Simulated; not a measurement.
Values are calculated unless marked as measured or tabulated.
The astatine ion At52+, configuration [Ar] 3d10 4s1.75 4p3.25 (fractional occupations, a model configuration). Code: a radial shooting solver on a logarithmic mesh with Libxc functionals. Model: scalar-relativistic Kohn-Sham, r2SCAN, spin-unpolarised, spherical densities, finite nucleus; meta-GGA in the generalised Kohn-Sham scheme; Fermi nuclear charge, rms radius 5.5391 fm.

Local quantities along the radius. ELF = 1/(1 + alpha^2) is the electron localisation function; alpha = (tau - tau_W)/tau_unif compares the Pauli kinetic energy density with that of the uniform gas. tau is taken from the large components.

```
   r/bohr * ELF (the largest magnitude, 1, reaches the edge; | marks zero)
0.0005925 |                                                      *
0.0006681 |                                                      *
0.0007532 |                                                      *
0.0008493 |                                                      *
0.0009499 |                                                      *
 0.001071 |                                                      *
 0.001208 |                                                      *
 0.001362 |                                                      *
 0.001535 |                                                      *
 0.001731 |                                                      *
 0.001952 |                                                      *
 0.002183 |                                                      *
 0.002461 |                                                      *
 0.002775 |                                                      *
 0.003129 |                                                      *
 0.003528 |                                                      *
 0.003977 |                                                      *
 0.004485 |                                                      *
 0.005016 |                                                      *
 0.005656 |                                                      *
 0.006377 |                                                     *
  0.00719 |                                                     *
 0.008106 |                                                    *
  0.00914 |                                                   *
  0.01031 |                                                 *
  0.01153 |                                             *
    0.013 |                                        *
  0.01465 |                                 *
  0.01652 |                          *
  0.01863 |                    *
    0.021 |                  *
  0.02368 |                  *
  0.02649 |                     *
  0.02986 |                          *
  0.03367 |                                *
  0.03796 |                                     *
   0.0428 |                                        *
  0.04826 |                                        *
  0.05441 |                                      *
  0.06086 |                                 *
  0.06862 |                         *
  0.07737 |                   *
  0.08724 |                 *
  0.09836 |                     *
   0.1109 |                             *
    0.125 |                                     *
   0.1399 |                                         *
   0.1577 |                                         *
   0.1778 |                                      *
   0.2005 |                              *
    0.226 |                 *
   0.2548 |           *
   0.2873 |              *
   0.3214 |                        *
   0.3624 |                                    *
   0.4086 |                                         *
   0.4606 |                                      *
   0.5194 |                             *
   0.5856 |             *
   0.6603 |  *
   0.7385 |*
   0.8327 *
   0.9388 *
```

On this mesh the ELF has minima near r = 0.021, 0.087, 0.25 bohr, which separate the shells, and maxima near 0.048 (0.75), 0.16 (0.77), 0.41 (0.76).

Timing: the calculation behind this took 0.09 s on one thread (processor not recorded).
